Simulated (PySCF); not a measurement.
H₉Si₄ (SMILES [SiH2][SiH]([SiH3])[SiH3]), doublet, at a GFN2-xTB geometry.

Input for PySCF:
```python
from pyscf import gto, scf, ci

mol = gto.Mole()
mol.atom = '''
    Si   -0.087631    2.262855   -0.279854
    Si   -0.046210   -0.019510   -0.467170
    Si   -1.841013   -1.239828    0.391132
    Si    1.997110   -0.861928    0.244548
    H    -1.302772    3.041233   -0.546437
    H     0.482624    2.890549    0.917560
    H    -0.102847   -0.239651   -1.939226
    H    -1.847648   -2.671965    0.079681
    H    -3.114120   -0.702401   -0.095605
    H    -1.869906   -1.125621    1.852828
    H     2.123419   -2.307768    0.052985
    H     3.136616   -0.251793   -0.438958
    H     2.183056   -0.614820    1.675987
'''
mol.basis = 'sto-3g'
mol.charge = 0
mol.spin = 1
mol.verbose = 4
mol.build()

mf = scf.UHF(mol)
mf.kernel()

myci = ci.CISD(mf)
myci.kernel()
print('E(CISD) = %.10f' % myci.e_tot)
```

Q: Predict the SCF-reference dipole moment from CISD/STO-3G run with PySCF.

A: 0.47 D

Q: Predict the SCF-reference <S^2> from CISD/STO-3G.

A: 0.756

Q: Estimate the SCF-reference Mulliken (on the basis functions themselves) charges in atom order that CISD/STO-3G returns for this input.

A: Si1 0.32, Si2 0.20, Si3 0.47, Si4 0.47, H5 -0.16, H6 -0.17, H7 -0.16, H8 -0.16, H9 -0.16, H10 -0.17, H11 -0.16, H12 -0.16, H13 -0.16

These values belong to the state on which the SCF converged, which isn't shown to be the lowest.
